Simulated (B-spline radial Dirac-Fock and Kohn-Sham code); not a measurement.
# Magnetic form factor of the 6d shell of No³⁺

System: nobelium as No³⁺, configuration 1s2 2s2 2p6 3s2 3p6 3d10 4s2 4p6 4d10 4f14 5s2 5p6 5d10 5f12 6s2 6p6 6d1 (an excited configuration).

Method: Dirac-Fock densities. Computed with an atomic code on a B-spline grid. ⟨j_K⟩ is the integral of the 6d radial density with the spherical Bessel function j_K(4πsr), s = sin θ/λ.

```csv
s (Å⁻¹),⟨j0⟩,⟨j2⟩,⟨j4⟩
0,1.0000,0.0000,0.0000
0.08,0.7673,0.0882,0.0035
0.09,0.7145,0.1066,0.0054
0.11,0.6032,0.1431,0.0109
0.13,0.4901,0.1761,0.0190
0.16,0.3311,0.2134,0.0354
0.19,0.1972,0.2317,0.0554
0.23,0.0687,0.2272,0.0828
0.28,-0.0168,0.1884,0.1094
0.33,-0.0431,0.1346,0.1211
0.4,-0.0318,0.0658,0.1134
0.48,-0.0037,0.0163,0.0853
0.58,0.0178,-0.0065,0.0465
0.7,0.0204,-0.0051,0.0147
0.84,0.0106,0.0048,-0.0005
1.01,0.0004,0.0105,-0.0013
1.22,-0.0024,0.0077,0.0039
1.47,0.0008,0.0019,0.0063
```

Radial moments of the shell: ⟨r²⟩ = 5.573, ⟨r⁴⟩ = 49.15, ⟨r⁶⟩ = 642.3 in powers of bohr.
